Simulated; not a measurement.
Ideal-gas functions of CHF2NSi, SMILES `FC1=N[SiH]1F` at 400 K and 1 bar, from a frequency run at PBE0-D4/def2-TZVP.

Molar mass 93.11 g/mol, point group C1 (symmetry number 1), electronic degeneracy 1, moments of inertia 41.22, 202.586, 216.899 u Å². Harmonic wavenumbers (cm⁻¹, unscaled): 184, 283, 384, 469, 608, 699, 777, 848, 964, 1334, 1664, 2321.

Use S(trans) = R[1.5 ln M + 2.5 ln T − 1.1517]; rotational temperatures θ = 24.2544 K / I; S(rot) = R[ln(√π/σ · √(T³/θAθBθC)) + 1.5]; for each mode x = 1.438777 ν̃/T, S = R[x/(eˣ − 1) − ln(1 − e⁻ˣ)] and H = RT x/(eˣ − 1); 1 cm⁻¹ = 0.0119627 kJ/mol; R = 8.31446 J/(mol·K).

Question: By hand: the entropy, in J/(mol·K).

Answer: Translation 171.5. Rotation: θ = 0.5884, 0.1197, 0.1118 K, giving 112.1. Vibration, mode by mode: 11.90, 8.52, 6.26, 4.89, 3.29, 2.54, 2.04, 1.66, 1.19, 0.40, 0.15, 0.02, in all 42.9. Electronic 0.0. Sum 326.5 J/(mol·K).

Question: By hand: H − E and G − E in kJ/mol, counted from the electronic energy.

Answer: Zero-point energy ½ × 10535 × 0.0119627 = 63.0; thermal vibration 10.4; translation, rotation and pV give 4 RT = 13.3. H − E = 86.7 kJ/mol, and G − E = 86.7 − 400 × 326.5/1000 = -43.9 kJ/mol.

Vibration gives 13 % of the entropy. The sum counts one conformer and one mirror image; others add a mixing term.

Wall-clock times of runs on this molecule (6 atoms): PBE0-D4/def2-TZVP relaxation, 24 s; PBE0-D4/def2-TZVP vibrational analysis, 70 s. They ran on 2 threads of Arm Neoverse V2. The hosts were shared with other jobs. The program was a development build.
